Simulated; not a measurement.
The numbers below are computed, except where a source is named.
Problem. Neutral americium: order these configurations by energy. Level of theory: Dirac Kohn-Sham, PBE, spin-unpolarised, spherical densities, finite nucleus; Fermi nuclear charge, rms radius of each element as measured or else 0.836 A^(1/3) + 0.57 fm (a radial shooting solver on a logarithmic mesh with Libxc functionals). Sub-shells are occupied by j as written (lower j first in brackets). [Rn] 5f(5/2: 5, 7/2: 1) 6d(3/2: 1, 5/2: 0) 7s2; [Rn] 5f(5/2: 5, 7/2: 1) 7s2 7p(1/2: 1, 3/2: 0); [Rn] 5f(5/2: 6, 7/2: 0) 6d(3/2: 1, 5/2: 0) 7s2; [Rn] 5f(5/2: 6, 7/2: 0) 7s2 7p(1/2: 1, 3/2: 0); [Rn] 5f(5/2: 6, 7/2: 1) 7s2.

Solution. From the lowest, in eV above it: [Rn] 5f(5/2: 6, 7/2: 1) 7s2 0.000; [Rn] 5f(5/2: 6, 7/2: 0) 6d(3/2: 1, 5/2: 0) 7s2 1.316; [Rn] 5f(5/2: 6, 7/2: 0) 7s2 7p(1/2: 1, 3/2: 0) 2.433; [Rn] 5f(5/2: 5, 7/2: 1) 6d(3/2: 1, 5/2: 0) 7s2 2.547; [Rn] 5f(5/2: 5, 7/2: 1) 7s2 7p(1/2: 1, 3/2: 0) 3.675.

Run times: 5 timed runs behind this took 0.28 to 5.4 s of wall time each (median 0.28 s), on one thread (processor not recorded).
